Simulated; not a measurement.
Reactions of H$_{2}$Mg (`[MgH2]`).

Calculated with an electronic-structure code (gas phase, PBE0-D4/def2-TZVP geometries, no zero-point term in ΔE). CBS: MP2 limit from def2 TZ/QZ plus the TZ coupled-cluster correction, frozen cores. This one scheme is used for every species. No spin–orbit coupling; open shells (•) take unrestricted orbitals. Elements past krypton have def2 core potentials. For Mg, Sn outer-core shells are correlated without core-valence functions, which leaves a few kJ/mol of doubt a bond. One conformer a species, not always the lowest.

Problem. Order these by ΔE at CCSD(T)/CBS, lowest first. (Best estimate.)
A. `[MgH2]` + `F/C=C/C(F)(F)F` → `[F][MgH]` + `C=CC(F)(F)F`
B. `[MgH2]` + `[SH][SnH2][Cl]` → `[MgH][SH]` + `[Cl][SnH3]`
C. `[MgH2]` + `[SiH3]`• → `[MgH]`• + SiH₄
D. `[MgH2]` + `OB1[SiH2]C1[SiH3]` → `[OH][MgH]` + `[SiH3]C1B[SiH2]1`
E. `[MgH2]` + `CCOBCl` → `C[CH2][MgH]` + `OBCl`
F. `[MgH2]` + `CN([SiH3])[SiH3]` → `[MgH][N]([SiH3])[SiH3]` + CH₄
G. `[MgH2]` + `[CH3][Al]([F])[CH2]F` → `[CH3][MgH]` + `F[CH2][AlH][F]`

Solution. A (-273.3 kJ/mol), F (-197.4 kJ/mol), C (-88.7 kJ/mol), B (-70.6 kJ/mol), E (-48.9 kJ/mol), D (-4.2 kJ/mol), G (+22.0 kJ/mol).

Largest T1 diagnostic: 0.015, for `[SiH3]`•.

Wall-clock times of runs on species here: PBE0-D4/def2-TZVP vibrational analysis (21 runs), 1.7 s to 4 min each. They ran on 2 to 4 threads of various AMD EPYC, Arm Neoverse and Intel Xeon processors (where recorded), plus one NVIDIA H100 GPU for one of the runs. Some shared hosts and GPUs; development build.
